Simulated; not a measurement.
The numbers below are computed, except where a source is named.
All-electron atom: I XI in [Kr] 4d6 5d1 (not the ground configuration).

Code: a radial shooting solver on a logarithmic mesh with Libxc functionals. Model: scalar-relativistic Kohn-Sham, RPBE, spin-polarised, spherical densities, finite nucleus; open shells are filled with parallel spins first (spin-orbit coupling, left out, can overturn this in heavy ions); Fermi nuclear charge, rms radius 4.75 fm.

Energy parts (hartree):
total: -7081.71330
kinetic: 7434.95545
electron-nucleus: -16835.77185
Hartree: 2493.84861
exchange-correlation: -174.74551

Orbitals (lengths in bohr, moments of r in powers of bohr; <r^-3> diverges for s and p1/2; r(90%) holds 90 % of the orbital's charge):
orbital,occ.,eigenvalue (hartree),<1/r>,<r^-3>,r(90%)
1s up,1,-1219.365,56.84,-,0.0490
1s down,1,-1219.364,56.84,-,0.0490
2s up,1,-194.5252,13.02,-,0.181
2s down,1,-194.4597,13.03,-,0.181
2p up,3,-175.3227,12.46,5772,0.167
2p down,3,-175.2726,12.46,5774,0.167
3s up,1,-44.84819,4.677,-,0.461
3s down,1,-44.81865,4.678,-,0.460
3p up,3,-38.62943,4.448,1109,0.467
3p down,3,-38.59493,4.448,1108,0.467
3d up,5,-29.35159,4.212,153.1,0.451
3d down,5,-29.29571,4.212,153.0,0.451
4s up,1,-13.29670,1.947,-,1.03
4s down,1,-13.09036,1.949,-,1.03
4p up,3,-11.27140,1.808,237.5,1.09
4p down,3,-11.06477,1.809,237.6,1.10
4d up,5,-8.26083,1.592,27.68,1.22
4d down,1,-8.05801,1.589,27.61,1.23
5s up,0,-5.60525,0.9247,-,2.05
5s down,0,-5.49521,0.9178,-,2.05
5p up,0,-4.91843,0.8521,63.77,2.22
5p down,0,-4.81396,0.8493,63.14,2.21
5d up,1,-3.90505,0.7423,7.412,2.55
5d down,0,-3.79781,0.7483,7.577,2.54

The highest occupied level is 5d up at -106.26 eV. The configuration is held as typed, so some empty levels lie below it. The spin density at the nucleus is -6.049 e/bohr^3 (1s -0.276, 2s -4.808, 3s 0.596, 4s -1.561). Summed over all electrons, <r^2> = 15.39 bohr^2, which gives a Langevin (diamagnetic) susceptibility term of -12.2 x 10^-6 cm^3/mol. The electron density at the nucleus is 2.571e+05 e/bohr^3 (large components only). Spin moment in Bohr magnetons: 5.

The run behind this took 0.2 s of wall time on one thread of Arm Neoverse V2. The host was shared with other jobs, which can slow a run.
